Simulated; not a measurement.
Results of a calculation; reference values are marked as such.
Isoelectronic series with 75 electrons, each ion in its NIST ground configuration. Code: a radial shooting solver on a logarithmic mesh with Libxc functionals. Model: scalar-relativistic Kohn-Sham, r2SCAN, spin-polarised, spherical densities, finite nucleus; open shells are filled with parallel spins first (spin-orbit coupling, left out, can overturn this in heavy ions); meta-GGA in the generalised Kohn-Sham scheme; Fermi nuclear charge, rms radius of each element as measured or else 0.836 A^(1/3) + 0.57 fm. Total energies (hartree) and orbital eigenvalues (Ry):

\begin{tabular}{lrrrrr}
ion & configuration & E (hartree) & 5d up & 4f down & 4f up \\ \hline
Re & [Xe] 4f14 5d5 6s2 & -16691.4260 & -0.50703 & -3.09210 & -3.13251 \\
Bi8+ & [Xe] 4f14 5d7 & -21509.5687 & -10.11997 & -19.97652 & -20.02435 \\
Pa16+ & [Xe] 4f14 5d7 & -27115.4868 & -26.75959 & -47.14834 & -47.21801 \\
Es24+ & [Xe] 4f14 5d7 & -33588.6442 & -49.15160 & -82.90941 & -82.99940 \\
Bh32+ & [Xe] 4f14 5d7 & -41044.1997 & -77.10387 & -126.9071 & -127.0167 \\
\end{tabular}

Cost: 5 timed runs behind this needed 0.22 to 0.25 s of wall time each (median 0.23 s), on one thread (processor not recorded).
